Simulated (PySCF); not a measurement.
From one molecule to another.

First species: C4H9NO2.
SMILES: `CCCC[N+](=O)[O-]`

Second species: C3H8O2S.
Numbering: `[CH3:1][CH2:2][S:3]([CH3:4])(=[O:5])=[O:6]` (hydrogens: H7, H8, H9 on C1; H10, H11 on C2; H12, H13, H14 on C4)

Geometry (PBE0-D3(BJ)/def2-TZVP, Å), atoms numbered from 1 in this order:
```xyz
14
C3H8O2S angstrom
C      1.2722    0.8099    0.8422
C      0.8540   -0.5856    0.4307
S     -0.2575   -0.6332   -0.9605
C     -1.7350    0.1542   -0.3811
O      0.2960    0.1864   -2.0054
O     -0.5689   -2.0136   -1.2150
H      2.0514    0.7544    1.6044
H      0.4396    1.3759    1.2639
H      1.6660    1.3591   -0.0135
H      0.3741   -1.1497    1.2332
H      1.7016   -1.1758    0.0707
H     -2.4329    0.1058   -1.2172
H     -1.5290    1.1929   -0.1288
H     -2.1332   -0.3966    0.4699
```

Levels: B97-2/pcSseg-2 for dipole moment, HOMO energy, LUMO energy and HOMO–LUMO gap; PBE0-D3(BJ)/def2-TZVP for rotational constant A and rotational constant C. Geometries: PBE0-D3(BJ)/def2-TZVP. All species are isolated and taken at one optimised geometry, non-relativistic unless stated. Electronic properties by PySCF.

The conformers computed, where there is a choice (atom-mapped SMILES and torsion angles):
- `[CH3:1][CH2:2][CH2:3][CH2:4][N+:5](=[O:6])[O-:7]`: C1–C2–C3–C4 60°, C2–C3–C4–N5 60°, C3–C4–N5–O6 -119°
- `[CH3:1][CH2:2][S:3]([CH3:4])(=[O:5])=[O:6]`: C1–C2–S3–C4 -65°

Values for the first species:

| Quantity | Value |
| --- | --- |
| Dipole moment | 3.73 D |
| HOMO energy | -8.29 eV |
| LUMO energy | -1.87 eV |
| HOMO–LUMO gap | 6.42 eV |
| Rotational constant A | 4.355 GHz |
| Rotational constant C | 1.568 GHz |

Q: Estimate the same properties for the second species, and the change in each.

A: 
| property | first | second | second less first |
| --- | --- | --- | --- |
| dipole moment | 3.73 D | 4.73 D | +1.00 D |
| HOMO energy | -8.29 eV | -8.09 eV | +0.20 eV |
| LUMO energy | -1.87 eV | 0.23 eV | +2.10 eV |
| HOMO–LUMO gap | 6.42 eV | 8.32 eV | +1.90 eV |
| rotational constant A | 4.355 GHz | 4.261 GHz | -0.094 GHz |
| rotational constant C | 1.568 GHz | 2.332 GHz | +0.764 GHz |

On the first: A dipole of 3.73 D is allowed in C1, and pure rotational transitions are dipole-allowed. The dipole matches unit charges of opposite sign 0.78 Å apart (1 e·Å = 4.8032 D). Geometry: PBE0-D3(BJ)/def2-TZVP, one conformer, isolated molecule.

On the second: The dipole matches unit charges of opposite sign 0.98 Å apart (1 e·Å = 4.8032 D). Geometry: PBE0-D3(BJ)/def2-TZVP, one conformer, isolated molecule.

Wall time of the runs with 14 to 16 atoms in the input: B97-2/pcSseg-2 NMR shielding (2 runs), 50 to 68 s each; PBE0-D3(BJ)/def2-TZVP geometry optimisation (2 runs), 3.3 to 5.7 min each. They ran on one thread of Arm Neoverse V1 or Arm Neoverse V2. This isn't a like-for-like benchmark. The hosts were shared with other jobs.
